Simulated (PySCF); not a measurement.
PySCF input file for CH9FOSi3, SMILES C[SiH2]O[Si@H](F)[SiH3], PBE/def2-TZVP. Coordinates come from a PBE0-D3(BJ)/def2-SVP optimisation. The structure was generated by enumeration; whether it is a known compound was not checked. Other conformers were not sampled.

```python
import numpy as np
from pyscf import gto, scf, dft, lo
from pyscf.data import radii
from pyscf.prop.polarizability import rks as pol

mol = gto.M(
    atom='''
    C    -2.94915637   -0.08993516   -0.09533407
    Si   -1.53664755   -0.88415775   -1.01755714
    O    -0.22096482   -1.05142738    0.00514778
    Si    0.85119186   -0.14486362    0.86032580
    F     0.01867599    0.98943614    1.68705053
    Si    2.30434044    0.98832028   -0.58615376
    H    -2.63194855    0.87988592    0.31827882
    H    -3.81207556    0.07768928   -0.75866694
    H    -3.27454722   -0.72629068    0.74178837
    H    -1.88687500   -2.24930639   -1.50187811
    H    -1.12729844   -0.04065302   -2.18406318
    H     1.51507165   -1.02321939    1.85987545
    H     3.06913533    0.00105441   -1.40862396
    H     1.50964654    1.86727382   -1.49799786
    H     3.26907784    1.82948571    0.18604615
    ''',
    basis='def2-TZVP',
    charge=0,
    spin=0,
    max_memory=1600,
    verbose=4,
)
mf = dft.RKS(mol, xc='pbe').density_fit(auxbasis='def2-universal-jkfit')
mf.grids.level = 3
mf.conv_tol = 1e-10
mf.max_cycle = 100
mf.kernel()
mf.analyze()

# [left out here: the lines that compute and print the populations, bond orders and multipoles]
```

Program output:

```
[...]
MO #245 energy= 6.81326247042243   occ= 0
MO #246 energy= 6.90676140179814   occ= 0
MO #247 energy= 7.10084396330683   occ= 0
MO #248 energy= 8.16366978724576   occ= 0
MO #249 energy= 8.17511191125338   occ= 0
MO #250 energy= 8.40783491269177   occ= 0
MO #251 energy= 8.42879183786316   occ= 0
MO #252 energy= 8.58507804441784   occ= 0
MO #253 energy= 10.4449925280158   occ= 0
MO #254 energy= 11.1541008424769   occ= 0
MO #255 energy= 11.3144589847577   occ= 0
MO #256 energy= 21.8861958246917   occ= 0
MO #257 energy= 43.2642069977522   occ= 0
MO #258 energy= 56.4732997109423   occ= 0
 ** Mulliken pop on meta-lowdin orthogonal AOs  **
 ** Mulliken pop  **
pop of  0 C 1s            1.99985
pop of  0 C 2s            1.08628
pop of  0 C 3s            0.00170
pop of  0 C 4s            0.00286
pop of  0 C 5s            0.00023
pop of  0 C 2px           1.18677
pop of  0 C 2py           1.16085
pop of  0 C 2pz           1.16176
pop of  0 C 3px           0.00146
pop of  0 C 3py           0.00151
pop of  0 C 3pz           0.00188
pop of  0 C 4px           0.00032
pop of  0 C 4py           0.00035
pop of  0 C 4pz           0.00035
pop of  0 C 3dxy          0.00071
pop of  0 C 3dyz          0.00093
pop of  0 C 3dz^2         0.00053
pop of  0 C 3dxz          0.00119
pop of  0 C 3dx2-y2       0.00049
pop of  0 C 4dxy          0.00017
pop of  0 C 4dyz          0.00029
pop of  0 C 4dz^2         0.00025
pop of  0 C 4dxz          0.00025
pop of  0 C 4dx2-y2       0.00035
pop of  0 C 4f-3          0.00011
pop of  0 C 4f-2          0.00075
pop of  0 C 4f-1          0.00019
pop of  0 C 4f+0          0.00006
pop of  0 C 4f+1          0.00016
pop of  0 C 4f+2          0.00092
pop of  0 C 4f+3          0.00013
pop of  1 Si 1s           1.99998
pop of  1 Si 2s           1.99956
pop of  1 Si 3s           1.01491
pop of  1 Si 4s           0.00372
pop of  1 Si 5s           0.00035
pop of  1 Si 2px          1.99979
pop of  1 Si 2py          1.99979
pop of  1 Si 2pz          1.99979
pop of  1 Si 3px          0.56144
pop of  1 Si 3py          0.82803
pop of  1 Si 3pz          0.67547
pop of  1 Si 4px          0.00733
pop of  1 Si 4py          0.00876
pop of  1 Si 4pz          0.00859
pop of  1 Si 5px          0.00179
pop of  1 Si 5py          0.00079
pop of  1 Si 5pz          0.00118
pop of  1 Si 6px          0.00019
pop of  1 Si 6py          0.00009
pop of  1 Si 6pz          0.00014
pop of  1 Si 3dxy         0.00880
pop of  1 Si 3dyz         0.00964
pop of  1 Si 3dz^2        0.00836
pop of  1 Si 3dxz         0.00715
pop of  1 Si 3dx2-y2      0.00776
pop of  1 Si 4dxy         0.00155
pop of  1 Si 4dyz         0.00225
pop of  1 Si 4dz^2        0.00148
pop of  1 Si 4dxz         0.00213
pop of  1 Si 4dx2-y2      0.00233
pop of  1 Si 4f-3         0.00036
pop of  1 Si 4f-2         0.00042
pop of  1 Si 4f-1         0.00035
pop of  1 Si 4f+0         0.00026
pop of  1 Si 4f+1         0.00028
pop of  1 Si 4f+2         0.00070
pop of  1 Si 4f+3         0.00027
pop of  2 O 1s            1.99993
pop of  2 O 2s            1.62238
pop of  2 O 3s            0.00124
pop of  2 O 4s            0.00098
pop of  2 O 5s            0.00012
pop of  2 O 2px           1.64393
pop of  2 O 2py           1.77539
pop of  2 O 2pz           1.71519
pop of  2 O 3px           0.00319
pop of  2 O 3py           0.00458
pop of  2 O 3pz           0.00431
pop of  2 O 4px           0.00140
pop of  2 O 4py           0.00085
pop of  2 O 4pz           0.00114
pop of  2 O 3dxy          0.00175
pop of  2 O 3dyz          0.00158
pop of  2 O 3dz^2         0.00047
pop of  2 O 3dxz          0.00195
pop of  2 O 3dx2-y2       0.00151
pop of  2 O 4dxy          0.00026
pop of  2 O 4dyz          0.00022
pop of  2 O 4dz^2         0.00012
pop of  2 O 4dxz          0.00032
pop of  2 O 4dx2-y2       0.00023
pop of  2 O 4f-3          0.00015
pop of  2 O 4f-2          0.00035
pop of  2 O 4f-1          0.00004
pop of  2 O 4f+0          0.00017
pop of  2 O 4f+1          0.00036
pop of  2 O 4f+2          0.00035
pop of  2 O 4f+3          0.00014
pop of  3 Si 1s           1.99998
pop of  3 Si 2s           1.99958
pop of  3 Si 3s           0.99063
pop of  3 Si 4s           0.00553
pop of  3 Si 5s           0.00050
pop of  3 Si 2px          1.99980
pop of  3 Si 2py          1.99980
pop of  3 Si 2pz          1.99980
pop of  3 Si 3px          0.59918
pop of  3 Si 3py          0.59041
pop of  3 Si 3pz          0.68734
pop of  3 Si 4px          0.01038
pop of  3 Si 4py          0.01234
pop of  3 Si 4pz          0.01052
pop of  3 Si 5px          0.00143
pop of  3 Si 5py          0.00176
pop of  3 Si 5pz          0.00118
pop of  3 Si 6px          0.00015
pop of  3 Si 6py          0.00017
pop of  3 Si 6pz          0.00014
pop of  3 Si 3dxy         0.01232
pop of  3 Si 3dyz         0.01279
pop of  3 Si 3dz^2        0.01209
pop of  3 Si 3dxz         0.01420
pop of  3 Si 3dx2-y2      0.01168
pop of  3 Si 4dxy         0.00355
pop of  3 Si 4dyz         0.00409
pop of  3 Si 4dz^2        0.00147
pop of  3 Si 4dxz         0.00304
pop of  3 Si 4dx2-y2      0.00190
pop of  3 Si 4f-3         0.00036
pop of  3 Si 4f-2         0.00187
pop of  3 Si 4f-1         0.00038
pop of  3 Si 4f+0         0.00011
pop of  3 Si 4f+1         0.00034
pop of  3 Si 4f+2         0.00083
pop of  3 Si 4f+3         0.00034
pop of  4 F 1s            1.99995
pop of  4 F 2s            1.85240
pop of  4 F 3s            0.00236
pop of  4 F 4s            0.00047
pop of  4 F 5s            0.00006
pop of  4 F 2px           1.87463
pop of  4 F 2py           1.85490
pop of  4 F 2pz           1.88748
pop of  4 F 3px           0.00182
pop of  4 F 3py           0.00180
pop of  4 F 3pz           0.00237
pop of  4 F 4px           0.00032
pop of  4 F 4py           0.00062
pop of  4 F 4pz           0.00034
pop of  4 F 3dxy          0.00202
pop of  4 F 3dyz          0.00194
pop of  4 F 3dz^2         0.00106
pop of  4 F 3dxz          0.00131
pop of  4 F 3dx2-y2       0.00133
pop of  4 F 4dxy          0.00038
pop of  4 F 4dyz          0.00035
pop of  4 F 4dz^2         0.00019
pop of  4 F 4dxz          0.00025
pop of  4 F 4dx2-y2       0.00022
pop of  4 F 4f-3          0.00003
pop of  4 F 4f-2          0.00008
pop of  4 F 4f-1          0.00003
pop of  4 F 4f+0          0.00003
pop of  4 F 4f+1          0.00002
pop of  4 F 4f+2          0.00003
pop of  4 F 4f+3          0.00005
pop of  5 Si 1s           1.99998
pop of  5 Si 2s           1.99955
pop of  5 Si 3s           1.14762
pop of  5 Si 4s           0.00306
pop of  5 Si 5s           0.00027
pop of  5 Si 2px          1.99978
pop of  5 Si 2py          1.99978
pop of  5 Si 2pz          1.99978
pop of  5 Si 3px          0.89408
pop of  5 Si 3py          0.88765
pop of  5 Si 3pz          0.89985
pop of  5 Si 4px          0.00739
pop of  5 Si 4py          0.00770
pop of  5 Si 4pz          0.00793
pop of  5 Si 5px          0.00030
pop of  5 Si 5py          0.00038
pop of  5 Si 5pz          0.00043
pop of  5 Si 6px          0.00005
pop of  5 Si 6py          0.00006
pop of  5 Si 6pz          0.00005
pop of  5 Si 3dxy         0.00723
pop of  5 Si 3dyz         0.00757
pop of  5 Si 3dz^2        0.00098
pop of  5 Si 3dxz         0.00781
pop of  5 Si 3dx2-y2      0.00108
pop of  5 Si 4dxy         0.00173
pop of  5 Si 4dyz         0.00179
pop of  5 Si 4dz^2        0.00042
pop of  5 Si 4dxz         0.00151
pop of  5 Si 4dx2-y2      0.00034
pop of  5 Si 4f-3         0.00014
pop of  5 Si 4f-2         0.00237
pop of  5 Si 4f-1         0.00019
pop of  5 Si 4f+0         0.00012
pop of  5 Si 4f+1         0.00028
pop of  5 Si 4f+2         0.00020
pop of  5 Si 4f+3         0.00016
pop of  6 H 1s            0.85113
pop of  6 H 2s            0.00394
pop of  6 H 3s            0.00251
pop of  6 H 2px           0.00012
pop of  6 H 2py           0.00042
pop of  6 H 2pz           0.00014
pop of  7 H 1s            0.85496
pop of  7 H 2s            0.00347
pop of  7 H 3s            0.00233
pop of  7 H 2px           0.00040
pop of  7 H 2py           0.00006
pop of  7 H 2pz           0.00024
pop of  8 H 1s            0.85548
pop of  8 H 2s            0.00388
pop of  8 H 3s            0.00241
pop of  8 H 2px           0.00012
pop of  8 H 2py           0.00019
pop of  8 H 2pz           0.00033
pop of  9 H 1s            1.09440
pop of  9 H 2s            0.00341
pop of  9 H 3s            0.00077
pop of  9 H 2px           0.00029
pop of  9 H 2py           0.00330
pop of  9 H 2pz           0.00037
pop of  10 H 1s           1.10791
pop of  10 H 2s           0.00302
pop of  10 H 3s           0.00108
pop of  10 H 2px          0.00056
pop of  10 H 2py          0.00126
pop of  10 H 2pz          0.00216
pop of  11 H 1s           1.09648
pop of  11 H 2s           0.00426
pop of  11 H 3s           0.00121
pop of  11 H 2px          0.00076
pop of  11 H 2py          0.00173
pop of  11 H 2pz          0.00223
pop of  12 H 1s           1.04752
pop of  12 H 2s           0.00315
pop of  12 H 3s           0.00050
pop of  12 H 2px          0.00081
pop of  12 H 2py          0.00129
pop of  12 H 2pz          0.00095
pop of  13 H 1s           1.04445
pop of  13 H 2s           0.00318
pop of  13 H 3s           0.00041
pop of  13 H 2px          0.00081
pop of  13 H 2py          0.00104
pop of  13 H 2pz          0.00112
pop of  14 H 1s           1.04624
pop of  14 H 2s           0.00321
pop of  14 H 3s           0.00046
pop of  14 H 2px          0.00127
pop of  14 H 2py          0.00098
pop of  14 H 2pz          0.00078
 [note: PySCF takes these on meta-Lowdin orbitals]
 ** Mulliken atomic charges  **
charge of    0C =     -0.61366
charge of    1Si =      0.83420
charge of    2O =     -0.78460
charge of    3Si =      1.00802
charge of    4F =     -0.48885
charge of    5Si =      0.11039
charge of    6H =      0.14173
charge of    7H =      0.13854
charge of    8H =      0.13758
charge of    9H =     -0.10254
charge of   10H =     -0.11599
charge of   11H =     -0.10667
charge of   12H =     -0.05422
charge of   13H =     -0.05099
charge of   14H =     -0.05294
Dipole moment(X, Y, Z, Debye): -0.40357, -0.22165, -0.48433
Mulliken charges [-0.4633  0.3193 -0.3206  0.513  -0.2949 -0.0315  0.1473  0.1335  0.1377
 -0.0338 -0.0425 -0.0408 -0.0103 -0.0044 -0.0086] spin [0. 0. 0. 0. 0. 0. 0. 0. 0. 0. 0. 0. 0. 0. 0.]
lowdin charges [-0.4656  0.1551  0.0278 -0.0655  0.0035  0.1085  0.1373  0.1346  0.1353
 -0.033  -0.0354 -0.0356 -0.0225 -0.0211 -0.0234] spin [0. 0. 0. 0. 0. 0. 0. 0. 0. 0. 0. 0. 0. 0. 0.]
meta_lowdin charges [-0.6137  0.8342 -0.7846  1.008  -0.4888  0.1104  0.1417  0.1385  0.1376
 -0.1025 -0.116  -0.1067 -0.0542 -0.051  -0.0529] spin [0. 0. 0. 0. 0. 0. 0. 0. 0. 0. 0. 0. 0. 0. 0.]
IAO charges [-0.7525  0.976  -0.8402  1.1162 -0.5244  0.1843  0.17    0.1665  0.1661
 -0.1326 -0.1477 -0.1406 -0.0825 -0.0781 -0.0805] spin [0. 0. 0. 0. 0. 0. 0. 0. 0. 0. 0. 0. 0. 0. 0.]
bond order C1-Si2: Mayer 1.026, Wiberg (Lowdin) 1.268
bond order Si2-O3: Mayer 1.106, Wiberg (Lowdin) 1.506
bond order Si2-Si4: Mayer 0.068, Wiberg (Lowdin) 0.199
bond order O3-Si4: Mayer 1.230, Wiberg (Lowdin) 1.626
bond order Si4-F5: Mayer 1.108, Wiberg (Lowdin) 1.697
bond order Si4-Si6: Mayer 0.923, Wiberg (Lowdin) 1.113
bond order C1-H7: Mayer 0.940, Wiberg (Lowdin) 0.893
bond order C1-H8: Mayer 0.937, Wiberg (Lowdin) 0.896
bond order C1-H9: Mayer 0.942, Wiberg (Lowdin) 0.897
bond order Si2-H10: Mayer 0.940, Wiberg (Lowdin) 0.928
bond order Si2-H11: Mayer 0.932, Wiberg (Lowdin) 0.921
bond order Si4-H12: Mayer 0.905, Wiberg (Lowdin) 0.915
bond order Si6-H13: Mayer 0.934, Wiberg (Lowdin) 0.957
bond order Si6-H14: Mayer 0.937, Wiberg (Lowdin) 0.955
bond order Si6-H15: Mayer 0.938, Wiberg (Lowdin) 0.958
dipole / D [-0.4036 -0.2216 -0.4843] traceless quadrupole (Buckingham) / D A [[ 6.4112  0.1618  2.0116]
 [ 0.1618 -3.2099 -2.4035]
 [ 2.0116 -2.4035 -3.2013]]
ESP charges [-0.6921  0.6763 -0.4321  0.5797 -0.2616 -0.1095  0.1926  0.1711  0.1932
 -0.1308 -0.1407 -0.0804  0.0024  0.0217  0.0102]
Isotropic polarizability 96.9953786103
Polarizability anisotropy 18.2398287599
 [note: both in bohr^3. PySCF takes this anisotropy from the diagonal elements alone; the off-diagonal ones (xy 8.34, xz -1.89, yz -2.03) are left out, so it depends on the axes and is below the rotationally invariant anisotropy]
```

The run converged.

Cost: roughly 2.5 core-minutes.
